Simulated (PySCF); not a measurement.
# Assignment exercise: C3H12OSi3

Molfile (atoms numbered from 1):
```
C3H12OSi3
     RDKit          3D

 19 18  0  0  0  0  0  0  0  0999 V2000
    2.2922   -0.2653   -0.9196 C   0  0  0  0  0  0  0  0  0  0  0  0
    1.5126   -0.4104    0.3637 C   0  0  0  0  0  0  0  0  0  0  0  0
    2.0283   -0.8032    1.3860 O   0  0  0  0  0  0  0  0  0  0  0  0
   -0.3727    0.0311    0.3092 Si  0  0  0  0  0  4  0  0  0  0  0  0
   -0.9082    0.0837    2.1432 C   0  0  0  0  0  0  0  0  0  0  0  0
   -0.6022    2.1514   -0.6436 Si  0  0  0  0  0  4  0  0  0  0  0  0
   -1.3942   -1.7807   -0.7571 Si  0  0  0  0  0  4  0  0  0  0  0  0
    2.3721    0.7944   -1.1558 H   0  0  0  0  0  0  0  0  0  0  0  0
    3.2896   -0.6892   -0.8228 H   0  0  0  0  0  0  0  0  0  0  0  0
    1.7575   -0.7511   -1.7325 H   0  0  0  0  0  0  0  0  0  0  0  0
   -0.6722   -0.8510    2.6451 H   0  0  0  0  0  0  0  0  0  0  0  0
   -1.9778    0.2539    2.2396 H   0  0  0  0  0  0  0  0  0  0  0  0
   -0.3965    0.8759    2.6841 H   0  0  0  0  0  0  0  0  0  0  0  0
   -2.0088    2.5585   -0.6924 H   0  0  0  0  0  0  0  0  0  0  0  0
    0.1162    3.2195    0.0599 H   0  0  0  0  0  0  0  0  0  0  0  0
   -0.1141    2.1786   -2.0274 H   0  0  0  0  0  0  0  0  0  0  0  0
   -2.8455   -1.5924   -0.8385 H   0  0  0  0  0  0  0  0  0  0  0  0
   -1.1717   -3.0762   -0.1103 H   0  0  0  0  0  0  0  0  0  0  0  0
   -0.9142   -1.9183   -2.1381 H   0  0  0  0  0  0  0  0  0  0  0  0
  1  2  1  0
  2  3  2  0
  2  4  1  0
  4  5  1  0
  4  6  1  0
  4  7  1  0
  1  8  1  0
  1  9  1  0
  1 10  1  0
  5 11  1  0
  5 12  1  0
  5 13  1  0
  6 14  1  0
  6 15  1  0
  6 16  1  0
  7 17  1  0
  7 18  1  0
  7 19  1  0
M  END
```

Equivalent nuclei averaged, relativity neglected, single conformer, gas phase. NMR shieldings at PBE0/pcSseg-1/GIAO; coordinates at the GFN2-xTB level; PySCF.

References, each an isolated molecule treated in the same way: TMS for 13C (σ = 186.93 ppm) and 1H (σ = 31.72 ppm).

(1) Assign these signals to the numbered atoms. 13C{1H} NMR (computed): δ 243.6, 41.9, -5.1.

(2) Assign these signals to the numbered atoms. 1H NMR (600 MHz, computed): δ 3.60 (s, 6H), 2.40 (s, 3H), 0.38 (s, 3H).

Answers

(1) 
243.6 → C2, carbonyl carbon
41.9 → C1, methyl carbon α to a carbonyl: the adjacent C=O deshields it moderately
-5.1 → C5, methyl carbon bonded to Si: an electropositive neighbour leaves it electron-rich and shielded

(2) 
```tsv
δ (ppm)	atoms	environment	reason
3.60	H14/H15/H16/H17/H18/H19	hydrogen on a silicon bonded to Si	–
2.40	H8/H9/H10	hydrogen on a methyl carbon α to a carbonyl	α to C=O
0.38	H11/H12/H13	hydrogen on a methyl carbon bonded to Si	an electropositive neighbour shields it, as in TMS itself
```

Shifts are as computed. Against solution values, carbons near 30 ppm lie about +3 ppm off and those near 130 ppm about +5 ppm. Of 1309 compounds with measured shifts, 239 miss one by over three times the rms of a fit or turn the order of signals round; such compounds aren't used in these exercises. Multiplicities follow the n + 1 count of equivalent neighbours, as no J values were calculated; m marks all less simple cases, F and P coupling included.

The PBE0/pcSseg-1 NMR shielding run behind this (19 atoms in its input) took 44 s of wall time on one thread of Arm Neoverse V1, with a peak memory of 0.89 GiB. The host was shared with other jobs, which can slow a run.
